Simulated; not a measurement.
Results of a calculation; reference values are marked as such.
Lv0.75+, configuration [Xe] 4f14 5d10 5f14 6s(up 1, down 0.25) 6p6 6d10 7s2 7p4 (fractional occupations, a model configuration). Code: a radial shooting solver on a logarithmic mesh with Libxc functionals. Model: scalar-relativistic Kohn-Sham, BLYP, spin-polarised, spherical densities, finite nucleus; open shells are filled with parallel spins first (spin-orbit coupling, left out, can overturn this in heavy ions); Fermi nuclear charge, rms radius 6.12 fm (estimated from 0.836 A^(1/3) + 0.57 fm).

Local quantities along the radius. ELF = 1/(1 + alpha^2) is the electron localisation function; alpha = (tau - tau_W)/tau_unif compares the Pauli kinetic energy density with that of the uniform gas (summed over spins); 4 pi r^2 rho is in e/bohr; r v_xc is r times the local exchange-correlation potential of spin up (hartree bohr); -r V(r) is the screened charge that the Kohn-Sham potential of spin up presents (atomic units). tau is taken from the large components.

r (bohr)	ELF	alpha	4 pi r^2 rho	r v_xc	-r V(r)
0.0009583	1.000	0.01671	82.27	-0.2260	115.1
0.001309	0.999	0.02312	106.7	-0.2606	114.8
0.001803	0.999	0.03422	134.2	-0.3019	114.3
0.002463	0.997	0.05401	160.4	-0.3464	113.6
0.003392	0.991	0.09503	181.1	-0.3936	112.7
0.004634	0.967	0.1845	188.8	-0.4363	111.6
0.006381	0.858	0.4068	180.5	-0.4713	110.1
0.008718	0.562	0.8835	162.5	-0.4957	108.3
0.01201	0.337	1.402	154.4	-0.5240	105.8
0.0164	0.441	1.126	178.4	-0.6100	102.7
0.02259	0.699	0.6560	227.0	-0.7608	98.83
0.03086	0.743	0.5879	245.5	-0.8631	94.10
0.04249	0.481	1.039	209.7	-0.8848	88.20
0.05805	0.375	1.291	199.3	-0.9426	81.38
0.07995	0.662	0.7148	243.7	-1.181	73.37
0.1092	0.577	0.8566	214.7	-1.234	64.57
0.1504	0.360	1.333	170.3	-1.225	54.87
0.2055	0.681	0.6852	194.2	-1.506	45.27
0.283	0.494	1.012	123.3	-1.401	35.77
0.3866	0.385	1.265	81.10	-1.335	27.25
0.5324	0.650	0.7341	78.93	-1.538	19.45
0.7273	0.431	1.150	44.68	-1.400	13.24
1.002	0.502	0.9951	26.30	-1.336	8.578
1.368	0.532	0.9379	15.04	-1.231	5.391
1.884	0.458	1.088	6.881	-1.098	3.366
2.574	0.533	0.9369	3.041	-0.9942	2.289
3.545	0.520	0.9612	1.034	-0.7892	1.664
4.843	0.219	1.887	0.1994	-0.5471	1.313
6.67	0.014	8.520	0.01416	-0.3111	1.062
9.112	0.000	91.33	0.0003048	-0.1747	0.9247

On this mesh the ELF has minima near r = 0.012, 0.049, 0.15, 0.33, 0.85, 1.9 bohr, which separate the shells, and maxima near 0.026 (0.75), 0.093 (0.69), 0.21 (0.68), 0.53 (0.65), 1.2 (0.55), 3.0 (0.56).

Self-consistent cycle (total energy in hartree, residual of the potential): 1: -51641.67646, 2e+01; 2: -51647.15921, 1e+01; 3: -51643.01768, 2e+00; 4: -51641.57159, 2e-01; 5: -51641.55740, 2e-02; 6: -51641.56527, 1e-02; 7: -51641.56528, 1e-02; 8: -51641.56544, 1e-03; 9: -51641.56544, 5e-04; 10: -51641.56544, 2e-04; 11: -51641.56545, 8e-07; 12: -51641.56545, 3e-08; 13: -51641.56545, 2e-08.

Run time: the calculation behind this needed 0.36 s of wall time on one thread of Arm Neoverse V2. The host was shared with other jobs.
